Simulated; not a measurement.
Someone meant to run HF/def2-SVP on FIn (SMILES [F][In]), singlet, geometry from GFN2-xTB (such geometries of metal compounds can be far from the true shape) (core potentials on In).

Here is a job for the program.
Input:
```yaml
crystal:
  periodic: [true, true, true]
  atoms:
    - {symbol: In, position_ang: [-0.00000000, -0.00000000, -0.31421463]}
    - {symbol: F, position_ang: [0.00000000, 0.00000000, 1.71072408]}
basis:
  gaussian:
    orbitals: def2-SVP
hamiltonian:
  xc: hf
```

The log (banner, timings and long lists left out):

```
Error: YAML parse error: error: line 2 column 3: crystal: missing field `lattice` (a structure is typed as `lattice` and `atoms`, a molecule's as `atoms` in Å alone, or read from a run's directory, `checkpoint`)
 --> <input>:2:3
  |
1 | crystal:
2 |   periodic: [true, true, true]
  |   ^ crystal: missing field `lattice` (a structure is typed as `lattice` and `atoms`, a molecule's as `atoms` in Å alone, or read from a run's directory, `checkpoint`)
3 |   atoms:
4 |     - {symbol: In, position_ang: [-0.00000000, -0.00000000, -0.3142…
  |
```

Task: Why isn't this the intended calculation, and what should change?

Result: periodic was left true beside a Gaussian basis. The program stops before any SCF cycle: `Error: YAML parse error: error: line 2 column 3: crystal: missing field 'lattice' (a structure is typed as 'lattice' and 'atoms', a molecule's as 'atoms' in Å alone, or read from a run's directory, 'checkpoint')`. Mend: periodic: [false, false, false].
```diff
 crystal:
-  periodic: [true, true, true]
+  periodic: [false, false, false]
   atoms:
```
The mended run converges to -288.61907 Eh.
